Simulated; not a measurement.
CH₅NOSeSi (`N[SiH2]C(O)=[Se]`), 10 atoms. Total charge 0; spin multiplicity 1. Correlated methods include outer-core shells of Se, which these sets cover unevenly. Scalar relativity is left out up to krypton. All runs use 4 threads of an Arm Neoverse V1 on a shared host. Correlated methods freeze the cores.

(1) How many basis functions does each run have, and how long does it take? RKS PBE0-D4/def2-TZVP frequencies; RKS PBE0-D4/def2-TZVP relaxation (18 steps); direct RPA on PBE orbitals/def2-TZVPP energy; RKS PBE0-D4/def2-TZVPP energy; RKS BHLYP-D4/def2-TZVPP energy; RKS ωB97M-V/def2-SVP energy; RHF-MP2/def2-QZVPP energy; RKS PBE0-D4/def2-QZVPP energy; RKS PBE-QIDH (frozen core)/def2-TZVPP energy; RKS PBE-D4/def2-TZVPP energy and forces; RKS ωB97M-V/def2-QZVPP energy; RKS PBE0-D4/def2-SVP energy. (Estimate.)

## Answers

(1) The calculation gave: Other jobs shared the machine, so times are rough.

```
                                level                    job  functions  wall time  peak host memory (GiB)
                 RKS PBE0-D4/def2-SVP                 energy        117      1.4 s                    0.46
                RKS PBE-D4/def2-TZVPP      energy and forces        253      2.8 s                    0.35
               RKS PBE0-D4/def2-TZVPP                 energy        253      3.9 s                    0.75
              RKS BHLYP-D4/def2-TZVPP                 energy        253        4 s                    0.79
                 RKS ωB97M-V/def2-SVP                 energy        117      6.5 s                    0.46
direct RPA on PBE orbitals/def2-TZVPP                 energy        253        8 s                    0.68
RKS PBE-QIDH (frozen core)/def2-TZVPP                 energy        253      8.5 s                    0.73
               RKS PBE0-D4/def2-QZVPP                 energy        480       12 s                     2.1
               RKS ωB97M-V/def2-QZVPP                 energy        480       26 s                     2.4
                   RHF-MP2/def2-QZVPP                 energy        480       33 s                     3.1
                RKS PBE0-D4/def2-TZVP  relaxation (18 steps)        208       81 s                    0.64
                RKS PBE0-D4/def2-TZVP            frequencies        208      3 min                    0.63
```
